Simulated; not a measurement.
The numbers below are computed, except where a source is named.
Exchange energies: the exact (Fock) value of the Kohn-Sham orbitals and density-functional approximations, in hartree. Species: Ru3+ [Kr] 4d5; Rh44+ 1s1; At2+ [Hg] 6p3. Level of theory: non-relativistic Kohn-Sham, LDA (Slater exchange, Perdew-Wang correlation), spin-polarised, spherical densities, point nucleus (a radial shooting solver on a logarithmic mesh with Libxc functionals). Every spin shell is full or empty, so the densities are truly spherical. Functionals are evaluated on that one density, not self-consistently.

functional      Ru3+     Rh44+      At2+
exact       -128.267  -14.0451  -379.676
LDA          -121.65   -12.047   -365.53
PBE          -127.68   -13.751   -378.28
PBEsol       -125.18   -13.156   -372.92
PW91         -128.22   -13.793   -379.74
PW86         -128.07   -13.995   -378.01
B86b         -128.24   -13.885   -379.55
EV93         -127.99   -14.564   -377.56
SCAN         -128.51   -14.046   -379.77
MS2          -127.56   -14.045   -377.04
Tao-Mo       -127.25   -14.046   -376.42
MVS          -128.32   -14.046   -379.86

Run times: 3 timed runs behind this took 0.04 to 0.29 s of wall time each, on one thread (processor not recorded).
